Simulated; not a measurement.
A set of 12 reactions (isomerisation), with CCSD(T)/CBS values in kJ/mol:

| reaction | ΔE |
| --- | --- |
| `CNC(=N)O` → `NC1NCO1` | 121.8 |
| `BOC(C)[SiH3]` → `BC(O)[SiH2]C` | 97.0 |
| `BO[SiH](O)[SiH3]` → `OBO[SiH2][SiH3]` | -37.4 |
| `S[CH2][GeH3]` → `[CH3][GeH2][SH]` | -107.1 |
| `FCOCF` → `COC(F)F` | -21.4 |
| `CN[SiH2]NC` → `NCC[SiH2]N` | 22.4 |
| `ClB1CO1` → `O=CBCl` | 83.0 |
| `BOC(C)[SiH3]` → `B[SiH](C)CO` | 145.1 |
| `FC[SiH]1[SiH2][Se]1` → `F[SiH]1C[SiH2][Se]1` | -313.8 |
| `C[SiH](C)[SiH2]F` → `CC(F)([SiH3])[SiH3]` | 282.8 |
| `C[Si]1(F)CN1` → `FC1NC[SiH2]1` | 262.8 |
| `CCC(C)CS` → `CCCCCS` | 5.5 |

Isolated molecules relaxed with PBE0-D4/def2-TZVP; ΔE leaves out vibrations. CCSD(T)/CBS adds triple-zeta CCSD(T) − MP2 to the extrapolated MP2 energy (def2 sets, frozen cores). DFT in def2-TZVPP. B3LYP here is the variant with VWN-RPA as its local correlation; programs differ in this. For Ge, Se outer-core shells are correlated without core-valence functions, which leaves a few kJ/mol of doubt a bond. Scalar relativity is left out up to krypton. One conformer a species, not always the lowest. Close contacts that the SMILES don't draw, and that count in the energies: Si···N 2.29 Å in `FC1NC[SiH2]1`.

**Question.** Give the mean, mean absolute and largest difference (level minus CCSD(T)/CBS, kJ/mol) for: PBE-D4, PBE0-D4, ωB97X-V, r2SCAN, B3LYP, HF/def2-TZVPP, MP2/def2-TZVPP, CCSD/def2-TZVPP, CCSD(T)/def2-TZVPP, HF/def2-QZVPP, SCS-MP2/def2-QZVPP, HF/CBS(def2), MP2/CBS(def2), CCSD/CBS(def2). (Best estimate.)

**Answer.** Computed: 
```tsv
level	mean	mean absolute	largest
PBE-D4	-1.7	9.5	34.9
PBE0-D4	-1.9	6.8	19.9
ωB97X-V	-2.0	4.6	-17.7
r2SCAN	0.5	5.8	13.7
B3LYP	1.9	7.0	20.3
HF/def2-TZVPP	0.2	9.3	-29.7
MP2/def2-TZVPP	1.4	4.7	-12.2
CCSD/def2-TZVPP	-0.7	2.6	5.0
CCSD(T)/def2-TZVPP	-0.6	2.8	-5.1
HF/def2-QZVPP	0.8	9.5	-29.2
SCS-MP2/def2-QZVPP	1.4	3.5	-9.8
HF/CBS(def2)	0.9	9.6	-29.1
MP2/CBS(def2)	2.0	5.9	-17.2
CCSD/CBS(def2)	-0.1	1.5	-3.4
```

The largest T1 diagnostic in the set is 0.016, for `O=CBCl` (customary mark 0.02).

CCSD(T)/CBS is a level of theory with its own doubt, and the functionals carry their triple-zeta basis error, so these figures describe this set and don't rank the functionals.

Wall-clock times of runs on species here (6 to 18 atoms): PBE-D4/def2-TZVPP single point (23 runs), 1.3 to 5.5 s each on 2 to 4 threads, plus one NVIDIA H100 GPU for 2 of the runs; wB97X-V/def2-TZVPP single point (23 runs), 3.6 to 18 s each on 2 to 4 threads, plus one NVIDIA H100 GPU for 2 of the runs; PBE0-D4/def2-TZVP relaxation (23 runs), 15 s to 2.5 min each on 2 to 4 threads, plus one NVIDIA H100 GPU for 3 of the runs; CCSD(T)/def2-TZVPP single point (23 runs), 2.6 s to 24 min each on 2 to 4 threads, plus one NVIDIA H100 GPU for 4 of the runs. They ran on various AMD EPYC, Arm Neoverse and Intel Xeon processors (where recorded). Some hosts and some GPUs were shared, and the program was a development build.
